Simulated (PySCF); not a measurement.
Intended: CH$_{3}$Cl$_{3}$Sn, singlet, geometry from GFN2-xTB (such geometries of metal compounds can be far from the true shape) (all electrons, no relativity), BLYP/STO-3G in PySCF.

Here is a job for PySCF.
```python
from pyscf import gto, scf, dft

mol = gto.Mole()
mol.atom = '''
    C    -2.412129   -0.346223    0.105054
    Sn   -0.218337   -0.031339    0.009509
    Cl    0.795331   -1.341509   -1.623272
    Cl    0.340733    2.173140   -0.478091
    Cl    0.839905   -0.548012    2.015304
    H    -2.581350   -1.340023    0.499652
    H    -2.821673    0.413029    0.759110
    H    -2.798796   -0.250249   -0.901553
'''
mol.basis = 'sto-3g'
mol.charge = 0
mol.spin = 0
mol.verbose = 5
mol.build()

mf = dft.RKS(mol)
mf.xc = 'blyp'
mf.max_cycle = 3
mf.kernel()
```

What the program printed (banner, timings and long lists left out):

```
cycle= 1 E= -7370.1660762859  delta_E= -16.9  |g|= 0.316  |ddm|= 3.53
  HOMO = -0.178850962364016  LUMO = 0.0424609289905147  gap/eV = 6.02220
  mo_energy =
[-1.01684780e+03 -1.48061590e+02 -1.40942141e+02 -1.40942141e+02
 -1.40941725e+02 -9.95928417e+01 -9.95928320e+01 -9.95928309e+01
 -2.70711526e+01 -2.44757834e+01 -2.44757829e+01 -2.44740121e+01
 -1.66881666e+01 -1.66881650e+01 -1.66869288e+01 -1.66869279e+01
 -1.66865883e+01 -9.71938163e+00 -8.89796228e+00 -8.89745133e+00
 -8.89745052e+00 -6.75465359e+00 -6.75415784e+00 -6.75414658e+00
 -6.74035097e+00 -6.74034824e+00 -6.74031348e+00 -6.74012218e+00
 -6.73998104e+00 -6.73997833e+00 -3.90267592e+00 -2.82853264e+00
 -2.82853240e+00 -2.82168282e+00 -6.64865992e-01 -6.55054384e-01
 -6.55053731e-01 -6.31963030e-01 -4.85539910e-01 -4.85403033e-01
 -4.85399173e-01 -4.82086948e-01 -4.82084873e-01 -3.77505169e-01
 -3.77504057e-01 -3.41968391e-01 -2.60753106e-01 -2.60752486e-01
 -2.55070809e-01 -1.88850660e-01 -1.88849723e-01 -1.84205961e-01
 -1.84205312e-01 -1.81463565e-01 -1.78850962e-01  4.24609290e-02
  1.15701718e-01  1.15701946e-01  1.81005282e-01  3.71872341e-01
  3.73873333e-01  3.73873908e-01]
nelec by numeric integration = 109.99999622374366
E1 = -11931.949242263581  E2 = 3685.7774923664156  Ecoul = 3938.2285714461777  Exc = -252.4510790797621
cycle= 2 E= -7370.19860567457  delta_E= -0.0325  |g|= 0.123  |ddm|= 0.863
  HOMO = -0.19769545392648  LUMO = 0.014118954202291  gap/eV = 5.76376
  mo_energy =
[-1.01695485e+03 -1.48164181e+02 -1.41045332e+02 -1.41045332e+02
 -1.41044949e+02 -9.96120343e+01 -9.96120246e+01 -9.96120237e+01
 -2.71657736e+01 -2.45704438e+01 -2.45704433e+01 -2.45687352e+01
 -1.67833970e+01 -1.67833954e+01 -1.67821724e+01 -1.67821715e+01
 -1.67818737e+01 -9.78811107e+00 -8.91637714e+00 -8.91586364e+00
 -8.91586283e+00 -6.77286046e+00 -6.77237353e+00 -6.77236144e+00
 -6.75876618e+00 -6.75876420e+00 -6.75872976e+00 -6.75856441e+00
 -6.75841715e+00 -6.75841527e+00 -3.97667748e+00 -2.90172932e+00
 -2.90172904e+00 -2.89562781e+00 -6.86713324e-01 -6.79899931e-01
 -6.79899402e-01 -6.37939054e-01 -5.58078114e-01 -5.58075240e-01
 -5.53213084e-01 -5.49657700e-01 -5.49655324e-01 -3.72202469e-01
 -3.72201400e-01 -3.64023110e-01 -2.80623033e-01 -2.80622450e-01
 -2.78553060e-01 -2.05780466e-01 -2.05779353e-01 -2.00557394e-01
 -2.00556333e-01 -1.97861569e-01 -1.97695454e-01  1.41189542e-02
  8.49169226e-02  8.49171539e-02  1.46452576e-01  3.74673067e-01
  3.74673574e-01  3.83628901e-01]
nelec by numeric integration = 109.9999958788186
E1 = -11934.203516363597  E2 = 3688.027048962811  Ecoul = 3940.482016030603  Exc = -252.45496706779184
cycle= 3 E= -7370.20332317819  delta_E= -0.00472  |g|= 0.0597  |ddm|= 0.295
SCF not converged.
SCF energy = -7370.20332317819
```

Q: What went wrong, and how is it mended?

A: max_cycle is too small for the SCF. The run doesn't converge: `SCF not converged.`. Mend: leave the default of 50.
```diff
 mf.xc = 'blyp'
-mf.max_cycle = 3
 mf.kernel()
```
The mended run converges to -7370.20477 Eh.
